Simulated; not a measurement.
Reactions of C3H6AlFSi, SMILES `F[C]1=C([SiH3])[CH2][AlH]1`.

Computed with an electronic-structure code on PBE0-D4/def2-TZVP structures; ΔE is electronic, products minus reactants. CCSD(T)/CBS is the MP2 limit (def2-TZVPP, def2-QZVPP) plus CCSD(T) − MP2 in def2-TZVPP, frozen cores. This one scheme is used for every species. DFT in def2-TZVPP. For Ge, Mg, Se outer-core shells are correlated without core-valence functions, which leaves a few kJ/mol of doubt a bond. Scalar relativity is left out up to krypton. One conformer a species, not always the lowest.

| reaction | CCSD/CBS(def2) (kJ/mol) | PBE-D4 (kJ/mol) | HF/CBS(def2) (kJ/mol) | CCSD(T)/CBS(def2) (kJ/mol) |
| --- | --- | --- | --- | --- |
| `F[C]1=C([SiH3])[CH2][AlH]1` + `[NH2][AlH][SeH]` → `[SiH3][NH][AlH][SeH]` + `F[C]1=C[CH2][AlH]1` | -48 | -36 | -57 | -45 |
| `F[C]1=C([SiH3])[CH2][AlH]1` + `CSCS` → `CSCS[SiH3]` + `F[C]1=C[CH2][AlH]1` | -49 | -50 | -44 | -49 |
| `F[C]1=C([SiH3])[CH2][AlH]1` + `[OH][Mg][F]` → `[F][Mg][O][SiH3]` + `F[C]1=C[CH2][AlH]1` | -116 | -95 | -140 | -112 |
| `F[C]1=C([SiH3])[CH2][AlH]1` + `[OH][GeH]([F])[SH]` → `[OH][GeH]([F])[S][SiH3]` + `F[C]1=C[CH2][AlH]1` | -54 | -50 | -56 | -53 |
| `F[C]1=C([SiH3])[CH2][AlH]1` + `N[BH][GeH3]` → `N[B]([SiH3])[GeH3]` + `F[C]1=C[CH2][AlH]1` | 21 | 14 | 27 | 21 |
| `F[C]1=C([SiH3])[CH2][AlH]1` + `OCO` → `OCO[SiH3]` + `F[C]1=C[CH2][AlH]1` | -68 | -52 | -89 | -64 |

Largest T1 diagnostic: 0.013, for `N[B]([SiH3])[GeH3]`.

Wall times of runs on species here (4 to 13 atoms): PBE-D4/def2-TZVPP single point (14 runs), 0.65 to 4.3 s each; PBE0-D4/def2-TZVP vibrational analysis (9 runs), 8 s to 3.7 min each. They ran on 2 to 4 threads of various AMD EPYC, Arm Neoverse and Intel Xeon processors (where recorded). Some hosts were shared, so the times are rough. The program was a development build.
